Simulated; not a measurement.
Computed order of ionisation of radium. At each step one electron was removed from each of the four highest sub-shells of the ion before, moves of one valence electron (up to charge 6) and the configuration listed by NIST were tried, and the lowest configuration was kept. All-electron calculation, Dirac Kohn-Sham, PBE, spin-unpolarised, spherical densities, finite nucleus; Fermi nuclear charge, rms radius of each element as measured or else 0.836 A^(1/3) + 0.57 fm. Program: a radial shooting solver on a logarithmic mesh with Libxc functionals. Sub-shells are occupied by j as written (lower j first in brackets).

| species | lowest configuration found | NIST configuration | margin to the next tried (eV) | IE (eV) | NIST IE (eV) | kind |
|---|---|---|---|---|---|---|
| Ra | [Rn] 7s2 | same | 1.851 | 5.439 | 5.278 | exp. |
| Ra+ | [Rn] 7s1 | same | 1.450 | 10.123 | 10.147 | exp. |
| Ra2+ | [Rn] | same | 15.191 | 32.099 | 31 | theory |
| Ra3+ | [Hg] 6p(1/2: 2, 3/2: 3) | same | 6.253 | 42.453 | 41 | theory |
| Ra4+ | [Hg] 6p(1/2: 2, 3/2: 2) | same | 6.718 | 53.273 | 53 | theory |
| Ra5+ | [Hg] 6p(1/2: 2, 3/2: 1) | same | 7.204 | 64.499 | 64 | theory |
| Ra6+ | [Hg] 6p(1/2: 2, 3/2: 0) | same | 7.707 | 84.309 | 82 | theory |
| Ra7+ | [Hg] 6p(1/2: 1, 3/2: 0) | same | 16.385 | 97.333 | 97 | theory |
| Ra8+ | [Hg] | same | 16.907 | 128.12 | 124 | theory |
| Ra9+ | [Xe] 4f14 5d10 6s1 | same | 43.163 | 142.89 | 140 | theory |
| Ra10+ | [Xe] 4f14 5d10 | same | 45.600 | 206.09 | 205 | theory |
| Ra11+ | [Xe] 4f14 5d(3/2: 4, 5/2: 5) | same | 6.198 | 228.77 | 227 | theory |
| Ra12+ | [Xe] 4f14 5d(3/2: 4, 5/2: 4) | same | 6.428 | 251.96 | 250 | theory |
| Ra13+ | [Xe] 4f14 5d(3/2: 4, 5/2: 3) | same | 6.662 | 275.65 | 274 | theory |

Reference values: NIST Atomic Spectra Database (exp. = measured, semi-emp. = semi-empirical, theory = theoretical value adopted there). Spin polarisation and multiplet splitting are left out, so open shells lie too high by an amount that depends on their filling.

Beside tabulated values, note that spin-unpolarised runs miss the spin-polarisation part of the exchange energy of open shells.

Time and hardware: 15 timed runs behind this needed 0.11 to 2.6 s of wall time each (median 0.13 s), on one thread (processor not recorded).
